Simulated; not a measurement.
Species: Am. Configuration: [Rn] 5f7 7s2. Method: Dirac Kohn-Sham, LDA (Slater exchange, Perdew-Zunger correlation), spin-unpolarised, spherical densities, point nucleus; open shells fill j = l - 1/2 first; computed with a radial shooting solver on a logarithmic mesh with Libxc functionals. Some entries of the table are withheld. Estimate them.

orbital  occ.  eigenvalue (eV)  r(max) (bohr)  <r> (bohr)
1s1/2       2        -125244.3       0.007645     0.01300
2s1/2       2        -23677.66        0.04618     0.05374
2p1/2       2              (1)        0.03265     0.04333
2p3/2       4              (2)        0.04200     0.05399
3s1/2       2              (3)         0.1306      0.1402
3p1/2       2        -5661.734         0.1207      0.1314
3p3/2       4        -4617.419         0.1392      0.1506
3d3/2       4              (4)         0.1067      0.1296
3d5/2       6              (5)         0.1115      0.1351
4s1/2       2        -1564.236         0.2901      0.3038
4p1/2       2        -1394.256            (6)      0.3016
4p3/2       4        -1117.303            (7)      0.3391
4d3/2       4        -849.2286            (8)      0.3343
4d5/2       6        -798.8844            (9)      0.3454
4f5/2       6        -445.6494         0.2685      0.3314
4f7/2       8        -432.1658         0.2729      0.3368
5s1/2       2        -350.9543         0.5971      0.6262
5p1/2       2        -283.2814         0.6124        (10)
5p3/2       4        -214.7641         0.6854        (11)
5d3/2       4        -116.2116         0.7347      0.8095
5d5/2       6        -106.0420         0.7584      0.8379
6s1/2       2         -50.5357          1.266       1.389
6p1/2       2         -30.9920          1.381       1.560
6p3/2       4         -20.3780          1.592       1.832
7s1/2       2          -4.0650          3.405       4.037
5f5/2       6          -2.9142         0.9518       1.355
5f7/2       1          -1.7770         0.9723       1.428

Answer. 
(1) 2p1/2 eigenvalue (eV): -22852.71
(2) 2p3/2 eigenvalue (eV): -18358.32
(3) 3s1/2 eigenvalue (eV): -6036.126
(4) 3d3/2 eigenvalue (eV): -4032.915
(5) 3d5/2 eigenvalue (eV): -3824.986
(6) 4p1/2 r(max) (bohr): 0.2858
(7) 4p3/2 r(max) (bohr): 0.3214
(8) 4d3/2 r(max) (bohr): 0.3085
(9) 4d5/2 r(max) (bohr): 0.3186
(10) 5p1/2 <r> (bohr): 0.6489
(11) 5p3/2 <r> (bohr): 0.7294

Timing: the calculation behind this took 0.22 s of wall time on one thread (processor not recorded).
